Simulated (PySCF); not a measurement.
Cu(CO)Cl, CClCuO (singlet state).
Geometry (PBE0-D3(BJ)/def2-SVP, Å), atoms numbered from 1 in this order:
```
atom  x, y, z in Å
Cu1   -0.008    0.007   -0.667
C2     0.004    0.000    1.145
O3     0.018   -0.010    2.274
Cl4   -0.014    0.002   -2.752
```

The closed-shell ground state was solved at several levels (PySCF, density fitting, gas phase, non-relativistic).

| level | basis functions | total energy (Eh) | HOMO (eV) | LUMO (eV) | gap (eV) | dipole (D) |
| --- | --- | --- | --- | --- | --- | --- |
| PBE0/pcSseg-1 (pcSseg-2 on Cu) | 131 | -2213.6187 | -7.77 | -2.59 | 5.18 | 4.92 |
| B3LYP/pcSseg-1 (pcSseg-2 on Cu) | 131 | -2214.2157 | -7.51 | -2.83 | 4.68 | 4.71 |
| PBE/pcSseg-1 (pcSseg-2 on Cu) | 131 | -2213.6121 | -6.61 | -3.45 | 3.16 | 4.06 |

(1) Estimate the row for wB97X-D/def2-SVPD, a basis of 104 functions; the other rows only guide the guess.

(2) Over all these levels, which gives the widest orbital gap and which the narrowest?

(3) In the pcSseg-1 (pcSseg-2 on Cu) basis, how does the gap go with the fixed share of exact exchange?

(4) How far do the dipole and the HOMO energy spread over the levels?

Results:

(1) Total energy -2213.6822 Eh, HOMO -9.70 eV, LUMO -0.99 eV, gap 8.71 eV, dipole 5.32 D.

(2) wB97X-D/def2-SVPD (range-separated hybrid) has the widest, 8.71 eV, and PBE/pcSseg-1 (pcSseg-2 on Cu) (GGA) the narrowest, 3.16 eV. Functional and basis both differ between the two, so the spread mixes both effects.

(3) PBE (0 %) 3.16 eV; B3LYP (20 %) 4.68 eV; PBE0 (25 %) 5.18 eV. Each rise in the share widens the gap here.

(4) The dipole runs from 4.06 to 5.32 D (mean 4.75 D) and the HOMO from -9.70 to -6.61 eV.

The pairwise dispersion term of wB97X-D wasn't added to the energies; at a given geometry it leaves orbitals and properties as they are.

Wall times with 4 atoms in the input: B3LYP/pcSseg-1 Cu:pcSseg-2 NMR shielding, 5.9 s; TDDFT wB97X-D/def2-SVPD, 6.8 s; PBE0/pcSseg-1 Cu:pcSseg-2 NMR shielding, 8.2 s; PBE/pcSseg-1 Cu:pcSseg-2 NMR shielding, 9.3 s. They ran on one thread (processor not recorded). The times give a sense of scale, and aren't a controlled comparison.
